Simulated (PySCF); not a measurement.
**Bi(SMe)3, C3H9BiS3: shieldings with and without spin–orbit coupling**

Cartesian coordinates in Å; atom numbers follow the order of the lines, from 1:
```xyz
16

Bi    0.1798   -0.1284    2.2588
S     2.2243    0.9757    1.2114
C     2.4166    0.2799   -0.4553
H     3.4312   -0.1327   -0.5422
H     2.2747    1.0721   -1.2034
H     1.6890   -0.5290   -0.6321
S    -1.6548    1.2957    1.1908
C    -0.8519    1.7993   -0.3577
H     0.1448    2.2169   -0.1501
H    -1.4865    2.5746   -0.8096
H    -0.7620    0.9531   -1.0541
S     0.0812   -2.0650    0.5885
C    -1.6666   -2.0814    0.0917
H    -2.2271   -2.8213    0.6797
H    -1.7055   -2.3585   -0.9708
H    -2.1214   -1.0851    0.2206
```

Level of theory for the GIAO shieldings: PBE0/pcSseg-1 (x2c-TZVPall-2c with s functions decontracted on Bi), gas phase, finite nuclei, structure from PBE0-D3(BJ)/def2-SVP (PySCF integrals, density fitting).

Equivalent atoms are averaged.

Isotropic shieldings, spin-free X2C:
| atoms | σ (ppm) |
| --- | --- |
| Bi1 | 2982 |
| C3/C8/C13 | 168.6 |
| H4/H5/H6/H9/H10/H11/H14/H15/H16 | 29.01 |

Problem. Give the shieldings of the two-component calculation and the changes.

Solution. 
```json
{"atoms": "Bi1", "place against the nearest atom past Zn": "itself", "spin change": "+3401", "σ, full (ppm)": "6383"}
{"atoms": "C3/C8/C13", "place against the nearest atom past Zn": "2 bonds away", "spin change": "+2.0", "σ, full (ppm)": "170.6"}
{"atoms": "H4/H5/H6/H9/H10/H11/H14/H15/H16", "place against the nearest atom past Zn": "3 bonds away", "spin change": "-1.59", "σ, full (ppm)": "27.42"}
```

Spin change: spin–orbit X2C less spin-free X2C; at a heavy nucleus it also holds the spin-dependent field terms, which shield all compounds of the element alike (a few ppm at F already). Among H and C the largest spin change is at C3/C8/C13 (2 bonds away): shielded by 2.0 ppm, so its chemical shift falls against a spin-free estimate.

Problem. How much does spin–orbit coupling lower the total energy, and what happens to the HOMO–LUMO gap?

Solution. With screened-nuclear spin–orbit coupling the energy falls by 729.9 eV, nearly all of it in the cores of the heavy atoms; the gap goes from 5.18 to 4.56 eV.

Of two timed runs behind this (inputs of 16 atoms), the shorter took 2.9 min of wall time and the longer 9.5 min, on one thread of AMD EPYC 7R43. The hosts were shared with other jobs.
